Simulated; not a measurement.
Task: The mean radii <r> (bohr) of the occupied orbitals of an atom or ion are listed with their occupations. Calculated with a radial shooting solver on a logarithmic mesh with Libxc functionals: scalar-relativistic Kohn-Sham, BLYP, spin-unpolarised, spherical densities, finite nucleus; Fermi nuclear charge, rms radius of each element as measured or else 0.836 A^(1/3) + 0.57 fm.

| orbital | occ. | <r> |
|---|---|---|
| 1s | 2 | 0.01220 |
| 2s | 2 | 0.05115 |
| 2p | 6 | 0.04872 |
| 3s | 2 | 0.1322 |
| 3p | 6 | 0.1382 |
| 3d | 10 | 0.1262 |
| 4s | 2 | 0.2841 |
| 4p | 6 | 0.3093 |
| 4d | 10 | 0.3197 |
| 4f | 14 | 0.3100 |
| 5s | 2 | 0.5774 |
| 5p | 6 | 0.6537 |
| 5d | 10 | 0.7540 |
| 6s | 2 | 1.246 |
| 6p | 6 | 1.531 |
| 5f | 9 | 1.051 |

Name the element and its charge.

Result: Z = 99, einsteinium, charge +4: Es4+ in [Rn] 5f9. The 1s radius gives Z: for a bare nucleus <r> = (2 gamma + 1)/(2Z) with gamma = sqrt(1 - (Z/c)^2), 0.01203 bohr for Z = 99, and screening makes it slightly larger (0.01220 here). The occupations add up to 95, and the charge is Z minus that.

Time and hardware: the calculation behind this took 0.17 s of wall time on one thread (processor not recorded).
